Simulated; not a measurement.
`C[CH2][Al]([CH3])[F]` + H₂ → `C[CH2][AlH][CH3]` + H–F  (hydrogenolysis of the Al–F bond)

Program: an electronic-structure code. Geometries: PBE0-D4/def2-TZVP. ΔE: electronic, gas phase. CCSD(T)/CBS is the MP2 limit (def2-TZVPP, def2-QZVPP) plus CCSD(T) − MP2 in def2-TZVPP, frozen cores. This one scheme is used for every species. DFT in def2-TZVPP. One conformer a species, not always the lowest.

`C[CH2][Al]([CH3])[F]`:

Cartesian coordinates in Å:
```
C -0.461 1.345 -1.094
C -0.334 1.262 0.427
Al 0.218 -0.474 1.130
C 0.589 -2.057 0.065
F 0.385 -0.593 2.776
H -0.774 2.339 -1.428
H -1.194 0.632 -1.480
H 0.486 1.123 -1.594
H 0.375 2.015 0.794
H -1.285 1.530 0.905
H 0.835 -2.924 0.681
H 1.427 -1.881 -0.618
H -0.269 -2.319 -0.563
```

H₂:

Cartesian coordinates in Å:
```
H 0.198 -0.124 -0.291
H -0.198 0.124 0.291
```

`C[CH2][AlH][CH3]`:

```xyz
13

C     1.607    0.720    0.333
C     0.800   -0.364    1.044
Al   -0.948   -0.817    0.277
C    -1.655    0.063   -1.319
H     1.824    0.448   -0.704
H     1.066    1.670    0.299
H     2.567    0.914    0.822
H     1.382   -1.295    1.105
H     0.635   -0.089    2.095
H    -1.823   -1.947    0.989
H    -0.978    0.811   -1.739
H    -2.607    0.558   -1.099
H    -1.871   -0.671   -2.104
```

H–F:

Cartesian coordinates in Å:
```
F -0.371 0.227 0.149
H 0.371 -0.227 -0.149
```

```csv
species,LDA (SPW92) energy (Eh)
`C[CH2][Al]([CH3])[F]`,-458.75922
H₂,-1.13685
`C[CH2][AlH][CH3]`,-359.99092
H–F,-99.83933
```

(1) Work out ΔE.

Largest T1 diagnostic among the species: 0.011.

Answers

(1) ΔE = (-359.99092) + (-99.83933) − (-458.75922) − (-1.13685) = 0.06582 Eh = +172.8 kJ/mol. CCSD(T)/CBS gives +179.3 kJ/mol.

In def2-TZVPP, CCSD(T) changes the Hartree–Fock value by +5.0 kJ/mol (the triples alone add +1.7 kJ/mol) and MP2 changes it by +11.0 kJ/mol. From r2SCAN to r2SCAN0 (25 % exact exchange), in def2-TZVPP and without D4, ΔE moves by −5.6 kJ/mol.

Wall times of runs on species here (2 to 13 atoms): CCSD(T)/def2-QZVPP single point (2 runs), 0.15 to 0.75 s each on 2 threads; PBE0-D4/def2-TZVP relaxation (4 runs), 0.15 to 31 s each on 2 to 4 threads; MP2/def2-QZVPP single point (2 runs), 16 to 28 s each on 4 threads; PBE0-D4/def2-TZVP vibrational analysis (4 runs), 0.15 s to 3.3 min each on 2 to 4 threads. The processor was Intel Xeon at 2.8 GHz (where recorded). Some hosts were shared, so the times are rough. The program was a development build.
